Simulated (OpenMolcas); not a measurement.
# CH4F2NSi (SMILES [CH2][Si](N)(F)F): methods side by side

CH4F2NSi: 9 atoms, total charge 0, spin state doublet. As SMILES, `[CH2][Si](N)(F)F`. The shape is that of a PBE0-D4/def2-TZVP optimisation. This is one conformer, not always the lowest.

Each level gives the vertical energy of the quartet above the doublet (eV). The values are calculated.

```json
{"level": "UHF/def2-SVP", "kind": "Hartree–Fock", "program": "OpenMolcas", "value (eV)": "6.89", "CPU time (all runs)": "23 s"}
{"level": "USVWN5/def2-SVP", "kind": "LDA", "program": "OpenMolcas", "value (eV)": "7.19", "CPU time (all runs)": "65 s"}
{"level": "U-revPBE/def2-SVP", "kind": "GGA", "program": "OpenMolcas", "value (eV)": "7.01", "CPU time (all runs)": "1.7 min"}
{"level": "UBLYP/def2-SVP", "kind": "GGA", "program": "OpenMolcas", "value (eV)": "6.94", "CPU time (all runs)": "1.7 min"}
{"level": "UTPSS/def2-SVP", "kind": "meta-GGA", "program": "OpenMolcas", "value (eV)": "7.06", "CPU time (all runs)": "2.4 min"}
{"level": "UB3LYP/def2-SVP", "kind": "global hybrid", "program": "OpenMolcas", "value (eV)": "7.16", "CPU time (all runs)": "98 s"}
{"level": "UBHLYP/def2-SVP", "kind": "global hybrid", "program": "OpenMolcas", "value (eV)": "7.28", "CPU time (all runs)": "96 s"}
{"level": "UM06-2X/def2-SVP", "kind": "hybrid meta-GGA", "program": "OpenMolcas", "value (eV)": "7.47", "CPU time (all runs)": "2.1 min"}
```

The values span 6.89 to 7.47 eV. CPU times are rough (shared hosts, several kinds of processor): they show what a rung costs within a factor of a few.
